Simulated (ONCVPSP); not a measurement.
**Pm (Z = 61) ONCV: all-electron and pseudo phase curves**

* Element: Pm (Z = 61)
* Generator: ONCVPSP 4.0.1
* Type: optimised norm-conserving Vanderbilt (ONCV)
* Functional: PBE
* Relativity: scalar-relativistic
* Frozen core: [Kr] 4d10 4f4
* Valence charge: 11
* Reference configuration: 5s2 5p6 5d1 6s2
* Partial waves: 5s+6s: rc 2.30 bohr, ncon 4, nbas 8, qcut 4.8 1/bohr, 3 projectors, debl 1.6 Ha; 5p: rc 1.85 bohr, ncon 4, nbas 7, qcut 5.3 1/bohr, 2 projectors, debl 3.6 Ha; 5d: rc 2.65 bohr, ncon 3, nbas 6, qcut 4.1 1/bohr, 2 projectors, debl 1.3 Ha
* Local potential: polynomial inside 1.75 bohr (lpopt 5, dvloc0 1 Ha)
* Core correction: Teter function fitted to the true core (icmod 2), fcfact 0.3

The phase is arctan(r·R′/R) of the radial function R(r), unwrapped; energies in Ha, scanned from -3 to 5 Ha. A pole is an energy at which the radial function vanishes at the test radius. The pseudo phase is shifted by a multiple of π to meet the all-electron one at the reference energy, and phase errors are pseudo minus all-electron; the curves can meet again beyond the range given. Levels narrower than the energy grid can be missing from the lists of poles.

```tsv
channel	radius (bohr)	reference energy (Ha)	poles, all-electron	poles, pseudo	unbroken range about the reference energy with phases within 0.05 rad	phase error 1 Ha above the reference energy (rad)
s	2.34	-0.14	-1.46, 3.34	-1.46, 3.34	the whole range	+0.000
p	1.88	-0.93	0.39	0.39	the whole range	-0.000
d	2.69	-0.10	0.46, 3.97	0.46, 4.02	the whole range	+0.000
```

Phases in the s channel:

```json
{"E (Ha)": "-2.98", "all-electron": "1.276", "pseudo": "1.276"}
{"E (Ha)": "-2.54", "all-electron": "1.185", "pseudo": "1.185"}
{"E (Ha)": "-2.10", "all-electron": "0.810", "pseudo": "0.810"}
{"E (Ha)": "-1.66", "all-electron": "-1.349", "pseudo": "-1.349"}
{"E (Ha)": "-1.22", "all-electron": "-1.686", "pseudo": "-1.686"}
{"E (Ha)": "-0.78", "all-electron": "-1.824", "pseudo": "-1.824"}
{"E (Ha)": "-0.34", "all-electron": "-1.982", "pseudo": "-1.982"}
{"E (Ha)": "0.10", "all-electron": "-2.312", "pseudo": "-2.312"}
{"E (Ha)": "0.54", "all-electron": "-3.242", "pseudo": "-3.242"}
{"E (Ha)": "0.98", "all-electron": "-4.113", "pseudo": "-4.113"}
{"E (Ha)": "1.42", "all-electron": "-4.409", "pseudo": "-4.409"}
{"E (Ha)": "1.86", "all-electron": "-4.537", "pseudo": "-4.537"}
{"E (Ha)": "2.30", "all-electron": "-4.610", "pseudo": "-4.610"}
{"E (Ha)": "2.74", "all-electron": "-4.660", "pseudo": "-4.660"}
{"E (Ha)": "3.18", "all-electron": "-4.699", "pseudo": "-4.700"}
{"E (Ha)": "3.62", "all-electron": "-4.734", "pseudo": "-4.734"}
{"E (Ha)": "4.06", "all-electron": "-4.769", "pseudo": "-4.769"}
{"E (Ha)": "4.50", "all-electron": "-4.808", "pseudo": "-4.809"}
{"E (Ha)": "4.94", "all-electron": "-4.860", "pseudo": "-4.862"}
```

Time and hardware: the ONCVPSP run behind this needed 4.8 s of wall time on one thread (processor not recorded).
